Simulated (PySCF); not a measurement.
Compound: C₂H₇N₃Si.
Atom-mapped SMILES: `[CH3:1][NH:2][Si@H:3]([NH2:4])[C:5]#[N:6]` (hydrogens: H7, H8, H9 on C1; H10 on N2; H11 on Si3; H12, H13 on N4)

Structure optimised with GFN2-xTB, isolated species.

What internal coordinates does the optimisation give?

```tsv
bond	length (Å)
C1–N2	1.444
N2–Si3	1.714
Si3–N4	1.719
Si3–C5	1.879
C5≡N6	1.146
C1–H7, C1–H8, C1–H9	1.092
N2–H10	1.009
Si3–H11	1.467
N4–H12, N4–H13	1.006
```

Bonds in one row agree within 0.01 Å and their mean is given. A selection of angles:
```tsv
angle	degrees
N2–C1–H7	108.9
N2–C1–H9	112.6
H7–C1–H8	108.6
H7–C1–H9	108.4
C1–N2–Si3	123.9
C1–N2–H10	112.0
Si3–N2–H10	117.0
N2–Si3–N4	104.8
N2–Si3–C5	103.0
N2–Si3–H11	120.7
N4–Si3–C5	115.9
N4–Si3–H11	106.7
C5–Si3–H11	106.4
Si3–N4–H12	118.9
Si3–N4–H13	118.4
H12–N4–H13	110.0
Si3–C5–N6	179.1
```

Torsions: C1–N2–Si3–N4 172° (antiperiplanar).

N2 (silicon-bound nitrogen) has angles 123.9°, 117.0° and 112.0°, sum 352.9°, 0.21 Å off the plane of its three neighbours. The C–N distances run from 1.146 Å (C5≡N6, drawn triple) to 1.444 Å (C1–N2, drawn single), a spread of 0.298 Å. Si3 (SiH silicon) is distorted tetrahedral (angles from 103.0° to 120.7°). N4 (silicon-bound nitrogen) is pyramidal (angles 118.9°, 118.4° and 110.0°, sum 347.3°, 0.24 Å off the plane of its three neighbours). Of the pairs four or more bonds apart, C5···H7 is among the closest relative to their van der Waals radii: 2.70 Å, 93 % of the sum of Bondi's values.

Point group: C1 (no symmetry element, even within 0.4 Å). Stationary, but not proved a minimum. One conformer, not necessarily the lowest (C1–N2–Si3–N4 172°, N2–Si3–N4–H -46° and 176°).

These are computed values.

Cost: the PBE0/pcSseg-1 NMR shielding run behind this (13 atoms in its input) needed 14 s of wall time on one thread (processor not recorded).
